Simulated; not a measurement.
CH$_{3}$AuF$_{3}$OP, SMILES `C[O][Au-][P+](F)(F)F` at its PBE0-D4/def2-TZVP geometry, where that method's forces vanish. Charge 0, multiplicity 1. Au takes the def2 core potential.

```xyz
10

C     0.2551   -2.3948   -0.7400
O     0.3439   -1.1199   -1.3108
Au    0.0519    0.5116   -0.2978
P    -0.2574    2.3605    0.7564
F     0.9270    3.3429    0.9086
F    -1.3305    3.3467    0.2400
F    -0.6942    2.2566    2.2347
H     0.9865   -2.5554    0.0641
H    -0.7418   -2.6132   -0.3326
H     0.4595   -3.1351   -1.5226
```

(1) What forces (eV/Å) does r2SCAN-D4/def2-TZVPP give on these atoms in the Gaussian-basis code of the program? (Best estimate.)

## Answers

(1) The calculation gave: 
```
C1  -0.024 -0.315  0.151
O2   0.027  0.291 -0.160
Au3 -0.036  0.155  0.135
P4   0.075 -0.466 -0.274
F5   0.173  0.159  0.030
F6  -0.159  0.160 -0.071
F7  -0.054 -0.026  0.193
H8  -0.003  0.011 -0.003
H9   0.003  0.012 -0.002
H10 -0.001  0.019  0.002
```

Wall-clock times of runs on this molecule (10 atoms): PBE0-D4/def2-TZVPP single point, 4.5 s; PBE0-D4/def2-TZVP vibrational analysis, 3.6 min. They ran on 4 threads of Arm Neoverse V2. The hosts were shared with other jobs. The program was a development build.
